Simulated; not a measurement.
Results at the PBE0-D4/def2-TZVP geometry: HOMO energy (ωB97M-V/def2-TZVPP) -10.28 eV; LUMO energy (B3LYP/def2-TZVPP) -2.01 eV; HOMO–LUMO gap (B3LYP/def2-TZVPP) 5.79 eV.

(1) Which molecule gave them?
A. `C[SiH2][SiH](F)[SiH3]`
B. `CB[SiH2]Cl`
C. `BC([SiH3])Cl`
D. `[Cl][GeH2][SiH2]Br`

Results:

(1) C. The others give `[Cl][GeH2][SiH2]Br`: -10.08, -1.26, 6.56; `CB[SiH2]Cl`: -10.05, -2.32, 5.39; `C[SiH2][SiH](F)[SiH3]`: -9.63, -1.04, 6.43.

B3LYP here is the variant with VWN-RPA as its local correlation; programs differ in this.

Wall times of runs on species here: PBE0-D4/def2-TZVP vibrational analysis (3 runs), 2 to 4.4 min each. They ran on 2 to 4 threads of Arm Neoverse V1 or Intel Xeon Platinum 8259CL (where recorded). Some shared hosts; development build.
